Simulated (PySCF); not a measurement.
C₂H₇N, charge +1, doublet, at a GFN2-xTB geometry (a state made from the parent by changing its charge; the spin is typed, not shown lowest).

PySCF was given this input:
```python
from pyscf import gto, scf, dft

mol = gto.Mole()
mol.atom = '''
    C     1.213453    0.277616    0.174307
    N     0.037519   -0.262762   -0.350024
    C    -1.247840   -0.036785    0.146503
    H     1.928698   -0.517799    0.437967
    H     1.016826    0.902353    1.044841
    H     1.752014    0.863094   -0.588574
    H     0.124353   -0.870907   -1.160131
    H    -1.734531   -0.985537    0.425469
    H    -1.907264    0.367684   -0.637934
    H    -1.236404    0.635461    1.003675
'''
mol.basis = 'cc-pvdz'
mol.charge = 1
mol.spin = 1
mol.verbose = 5
mol.build()

mf = dft.UKS(mol)
mf.xc = 'm062x'
mf.kernel()
```

Question: Give the <S^2> at the level M062X/cc-pVDZ (PySCF).

Answer: 0.755

Question: Estimate the total energy that M062X/cc-pVDZ returns for this input.

Answer: -134.789349 Ha

Question: Estimate the nuclear repulsion energy that M062X/cc-pVDZ returns for this input.

Answer: 85.1326 Eh

Question: Predict the Mulliken (on the basis functions themselves) charges in atom order from M062X/cc-pVDZ.

Answer: C1 -0.01, N2 -0.01, C3 -0.01, H4 0.15, H5 0.13, H6 0.15, H7 0.19, H8 0.15, H9 0.15, H10 0.13

Question: Estimate the HOMO energy that M062X/cc-pVDZ returns for this input.

Answer: -15.71 eV

These values belong to the state on which the SCF converged, which isn't shown to be the lowest.
